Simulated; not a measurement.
## Which is lower?

The two ends of one reaction step of CH7NOSn, singlet (PBE0-D4/def2-TZVP).

A:

Sn1  (-0.286, -0.357, 1.619)
O2  (0.036, 0.723, -0.448)
C3  (-0.387, 0.231, -1.715)
N4  (1.606, -0.591, 1.367)
H5  (0.959, 0.423, -0.233)
H6  (-1.347, -1.504, 0.921)
H7  (-1.179, 0.754, 2.576)
H8  (-0.313, -0.859, -1.766)
H9  (0.216, 0.676, -2.509)
H10  (-1.426, 0.527, -1.852)
H11  (2.122, -0.024, 2.042)
(Å)

B:

| atom | x (Å) | y (Å) | z (Å) |
| --- | --- | --- | --- |
| Sn1 | -0.4097 | -0.2615 | 1.1997 |
| O2 | -1.0341 | 0.7542 | -0.3736 |
| C3 | -0.6490 | 0.3410 | -1.6561 |
| N4 | 1.5986 | -0.2027 | 1.3723 |
| H5 | 2.0994 | -0.7414 | 0.6788 |
| H6 | -0.8396 | -1.8961 | 0.9650 |
| H7 | -1.1125 | 0.5682 | 2.5006 |
| H8 | -0.9703 | -0.6863 | -1.8856 |
| H9 | 0.4392 | 0.3938 | -1.8080 |
| H10 | -1.1163 | 1.0036 | -2.3915 |
| H11 | 1.9945 | 0.7274 | 1.3984 |

Computed with an electronic-structure code (basis: def2-TZVPP); correlated methods freeze the cores. Filled d shells of the heavier atoms are correlated. Core potentials replace the inner electrons of the atoms past krypton. The def2 sets are not built for correlating such inner shells, so the correlated values are less sure here. B3LYP uses VWN-RPA correlation.

**Question.** Which structure is lower at CCSD(T), and by how much? (Judge from chemistry; the value comes from the calculation.)

**Answer.** By the calculation: B, by 2.069 eV (electronic energy, against the other). By their contacts, A is CH₇NOSn ([CH3][OH][SnH2][NH]) and B is CH₇NOSn ([CH3][O][SnH2][NH2]).

All methods give the same order:

```csv
method,E(B) − E(A) (eV)
SPW92,-1.822
PBE-D4,-1.832
BLYP-D4,-1.818
r2SCAN-D4,-2.015
B97M-V,-2.070
PBE0-D4,-2.075
B3LYP-D4,-2.024
r2SCAN0-D4,-2.172
BHLYP-D4,-2.291
CAM-B3LYP-D4,-2.177
wB97X-V,-2.239
wB97M-V,-2.148
B2PLYP,-2.027
PBE-QIDH,-2.171
RPA on PBE,-1.999
HF,-2.604
MP2,-2.045
CCSD,-2.192
CCSD(T),-2.069
```

No T1 diagnostic of these runs exceeds 0.019.

Labels in which every atom is bracketed show which atoms are joined, not bond orders.

For scale, one of the runs: CCSD(T)/def2-TZVPP, 241 basis functions, launched by `dft run in.yaml --threads 8 --pin off --events-out ev --progress --plain --max-ram 19148MiB`. The run took 54 s on 8 CPU threads of an Intel Xeon Platinum 8488C (shared host), with 5.4 GiB of host memory at its peak.
